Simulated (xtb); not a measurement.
n-butyl acetate (C$_{6}$H$_{12}$O$_{2}$), singlet, geometry from GFN2-xTB.

The xtb input:
```
$ xtb mol.xyz --gfn 2 --gbsa thf --json

# file mol.xyz
20

C     -3.89440677     0.59454652    -0.33914431
C     -2.68001968    -0.31588928    -0.20491072
C     -1.38482384     0.48734588    -0.11951388
C     -0.17218977    -0.42092200     0.01524335
O      1.00033746     0.39177182     0.08275542
C      2.16802990    -0.25184192     0.17766581
C      3.31561892     0.72248799     0.23727749
O      2.26799694    -1.44948390     0.20894184
H     -3.81830555     1.20228703    -1.23782775
H     -4.80696323     0.00670346    -0.39843415
H     -3.96943663     1.25962206     0.51805895
H     -2.78316202    -0.93130463     0.69123698
H     -2.63196905    -0.98823606    -1.06403610
H     -1.41976689     1.15834622     0.74057834
H     -1.26798427     1.09989802    -1.01525903
H     -0.23298041    -1.03303909     0.92249391
H     -0.08587689    -1.09870449    -0.84185072
H      3.18703026     1.38072010     1.09268432
H      3.31828247     1.33210993    -0.66271262
H      4.25120428     0.17893113     0.32178314
```

### Question
Estimate the HOMO-LUMO gap that xtb 6.7.1 with GFN2-xTB with GBSA(thf) returns for this input.

### Answer
5.19 eV

### Question
Estimate the dipole moment that GFN2-xTB with GBSA(thf) returns for this input.

### Answer
3.02 D

### Question
Predict the total energy from GFN2-xTB with GBSA(thf).

### Answer
-27.1281 Eh

### Question
Estimate the partial charges in atom order that GFN2-xTB with GBSA(thf) returns for this input.

### Answer
C1 -0.11, C2 -0.06, C3 -0.08, C4 0.08, O5 -0.26, C6 0.36, C7 -0.17, O8 -0.45, H9 0.04, H10 0.04, H11 0.04, H12 0.04, H13 0.04, H14 0.06, H15 0.06, H16 0.05, H17 0.05, H18 0.10, H19 0.10, H20 0.08
